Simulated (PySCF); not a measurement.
C₂H₅Se (SMILES CC[Se]), doublet, at a GFN2-xTB geometry; PBE/cc-pVDZ, IEF-PCM(water) (PySCF).

PySCF was given this input:
```python
from pyscf import gto, scf, dft, solvent

mol = gto.M(
    atom='''
C    -2.05976265   -0.44086609    0.16109454
C    -0.65273941   -0.99957258    0.22390892
Se    0.71917085    0.37500969   -0.10069029
H    -2.26099881   -0.01312055   -0.81881256
H    -2.77925264   -1.23661931    0.34637811
H    -2.20013544    0.33464946    0.91112874
H    -0.49877523   -1.77098082   -0.53153488
H    -0.43763451   -1.42162607    1.20628954
''',
    basis='cc-pvdz',
    spin=1,
    verbose=4,
)

mf = dft.UKS(mol)
mf.xc = 'pbe'
mf = mf.PCM()
mf.with_solvent.method = 'IEF-PCM'
mf.with_solvent.eps = 78.3553
mf.kernel()
```

Output, abridged:

```
PySCF version 2.14.0

[INPUT] verbose = 4
[INPUT] num. atoms = 8
[INPUT] num. electrons = 51
[INPUT] charge = 0
[INPUT] spin (= nelec alpha-beta = 2S) = 1
[INPUT] symmetry False subgroup None
[INPUT] Mole.unit = angstrom
[INPUT] Symbol           X                Y                Z      unit          X                Y                Z       unit  Magmom
[INPUT]  1 C     -2.059762650000  -0.440866090000   0.161094540000 AA   -3.892387290108  -0.833116167708   0.304424560763 Bohr   0.0
[INPUT]  2 C     -0.652739410000  -0.999572580000   0.223908920000 AA   -1.233498715610  -1.888918417825   0.423126535647 Bohr   0.0
[INPUT]  3 Se     0.719170850000   0.375009690000  -0.100690290000 AA    1.359035943271   0.708665608158  -0.190277071503 Bohr   0.0
[INPUT]  4 H     -2.260998810000  -0.013120550000  -0.818812560000 AA   -4.272668518868  -0.024794246104  -1.547331485754 Bohr   0.0
[INPUT]  5 H     -2.779252640000  -1.236619310000   0.346378110000 AA   -5.252026320574  -2.336871816249   0.654559763444 Bohr   0.0
[INPUT]  6 H     -2.200135440000   0.334649460000   0.911128740000 AA   -4.157653418549   0.632395827134   1.721783782820 Bohr   0.0
[INPUT]  7 H     -0.498775230000  -1.770980820000  -0.531534880000 AA   -0.942548582417  -3.346668721658  -1.004455348854 Bohr   0.0
[INPUT]  8 H     -0.437634510000  -1.421626070000   1.206289540000 AA   -0.827009366558  -2.686483923842   2.279556857528 Bohr   0.0

nuclear repulsion = 159.49576011042
number of shells = 31
number of NR pGTOs = 164
number of NR cGTOs = 80
basis = cc-pvdz
ecp = {}

******** <class 'pyscf.solvent._attach_solvent.PCMUKS'> ********
method = PCMUKS
initial guess = minao
damping factor = 0
level_shift factor = 0
DIIS = <class 'pyscf.scf.diis.CDIIS'>
diis_start_cycle = 1
diis_space = 8
diis_damp = 0
SCF conv_tol = 1e-09
SCF conv_tol_grad = None
SCF max_cycles = 50
direct_scf = True
direct_scf_tol = 1e-13
number electrons alpha = 26  beta = 25
XC library pyscf.dft.libxc version 7.1.2
    S. Lehtola, C. Steigemann, M. J. T. Oliveira, and M. A. L. Marques,  SoftwareX 7, 1–5 (2018)
XC functionals = pbe
    J. P. Perdew, K. Burke, and M. Ernzerhof,  Phys. Rev. Lett. 77, 3865 (1996)
    J. P. Perdew, K. Burke, and M. Ernzerhof,  Phys. Rev. Lett. 78, 1396 (1997)
    J. P. Perdew, K. Burke, and M. Ernzerhof,  Phys. Rev. Lett. 77, 3865 (1996)
    J. P. Perdew, K. Burke, and M. Ernzerhof,  Phys. Rev. Lett. 78, 1396 (1997)
radial grids:
    Treutler-Ahlrichs [JCP 102, 346 (1995); DOI:10.1063/1.469408] (M4) radial grids

becke partition: Becke, JCP 88, 2547 (1988); DOI:10.1063/1.454033
pruning grids: <function nwchem_prune>
grids dens level: 3
symmetrized grids: False
atomic radii adjust function: <function treutler_atomic_radii_adjust>
small_rho_cutoff = 0
******** <class 'pyscf.solvent.pcm.PCM'> (In testing) ********

WARN: PCM is an experimental feature. It is still in testing.
Features and APIs may be changed in the future.

lebedev_order = 29 (302 grids per sphere)
eps = 78.3553
frozen = False
Set gradient conv threshold to 3.16228e-05
tot grids = 97704
PCM E_diel = -0.000318982959103226
Solvent Energy = -0.000318982959103226
init E= -2479.38227022566

PCM E_diel = -0.00376370435581182
Solvent Energy = -0.00376370435581182
cycle= 1 E= -2480.19895349162  delta_E= -0.817  |g|= 0.261  |ddm|= 1.79

PCM E_diel = -0.00935058579706373
Solvent Energy = -0.00935058579706373
cycle= 2 E= -2480.14333233622  delta_E= 0.0556  |g|= 0.408  |ddm|= 0.612
PCM E_diel = -0.00345952428566299
Solvent Energy = -0.00345952428566299
cycle= 3 E= -2480.23740954636  delta_E= -0.0941  |g|= 0.0479  |ddm|= 0.391
PCM E_diel = -0.00428624077495737
Solvent Energy = -0.00428624077495737
cycle= 4 E= -2480.23864242312  delta_E= -0.00123  |g|= 0.0195  |ddm|= 0.0665
PCM E_diel = -0.00415929014285389
Solvent Energy = -0.00415929014285389
cycle= 5 E= -2480.23882742766  delta_E= -0.000185  |g|= 0.00409  |ddm|= 0.0167
PCM E_diel = -0.00412477854343036
Solvent Energy = -0.00412477854343036
cycle= 6 E= -2480.23883653448  delta_E= -9.11e-06  |g|= 0.000783  |ddm|= 0.00536
PCM E_diel = -0.00412690231030442
Solvent Energy = -0.00412690231030442
cycle= 7 E= -2480.23883683548  delta_E= -3.01e-07  |g|= 0.000212  |ddm|= 0.00102
PCM E_diel = -0.0041255319475452
Solvent Energy = -0.0041255319475452
cycle= 8 E= -2480.23883686863  delta_E= -3.31e-08  |g|= 5.6e-05  |ddm|= 0.000318
PCM E_diel = -0.00412596399751448
Solvent Energy = -0.00412596399751448
cycle= 9 E= -2480.23883687166  delta_E= -3.03e-09  |g|= 1.42e-05  |ddm|= 9.99e-05
PCM E_diel = -0.00412594396740034
Solvent Energy = -0.00412594396740034
cycle= 10 E= -2480.23883687189  delta_E= -2.38e-10  |g|= 4.03e-06  |ddm|= 3.49e-05
PCM E_diel = -0.00412588192743514
Solvent Energy = -0.00412588192743514
Extra cycle  E= -2480.23883687189  delta_E= 9.09e-13  |g|= 3.49e-06  |ddm|= 2.64e-05
converged SCF energy = -2480.23883687189  <S^2> = 0.75189741  2S+1 = 2.0018965
```
